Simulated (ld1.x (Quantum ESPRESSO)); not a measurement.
## Pt: ultrasoft pseudisation with PBE, scalar-relativistic reference atom.

- Element: platinum (Pt)
- Generator: ld1.x (Quantum ESPRESSO) 7.5
- Type: ultrasoft
- Functional: PBE
- Relativity: scalar-relativistic
- Frozen core: [Xe] 4f14
- Valence charge: 10
- Reference configuration: 5d9 6s0.5 6p0.5
- Partial waves: 6s (bound): rcut 2.25, rcutus 2.60 bohr; 6s channel at 0.15 Ry: rcut 2.25, rcutus 2.60 bohr; 6p (bound): rcut 2.75, rcutus 3.25 bohr; 6p channel at 4.6 Ry: rcut 2.75, rcutus 3.25 bohr; 5d (bound): rcut 1.60, rcutus 2.10 bohr; 5d channel at 2.8 Ry: rcut 1.60, rcutus 2.10 bohr
- Local potential: all-electron potential smoothed inside 2.85 bohr (lloc = -1)
- Core correction: none
- Augmentation charge: PSQ, inside the norm-conserving radii

All-electron outer shells of the reference configuration (PBE, scalar-relativistic, ld1.x):

| shell | level (eV) | outermost node (bohr) | outermost maximum (bohr) |
| --- | --- | --- | --- |
| 4f | -71.15 | – | 0.38 |
| 5p | -57.12 | 0.53 | 0.98 |
| 5d | -7.20 | 0.57 | 1.26 |
| 6s | -6.46 | 1.14 | 2.35 |
| 6p | -1.40 | 1.36 | 3.55 |

Question: Does this generation succeed?

Answer: No. ld1.x (Quantum ESPRESSO) 7.5 stopped with "chargeps: negative rho": the spherical valence density built from the smooth waves and the augmentation charge turned negative at some radius.

The calculation behind this lasted 0.24 s of wall time on one thread (processor not recorded).
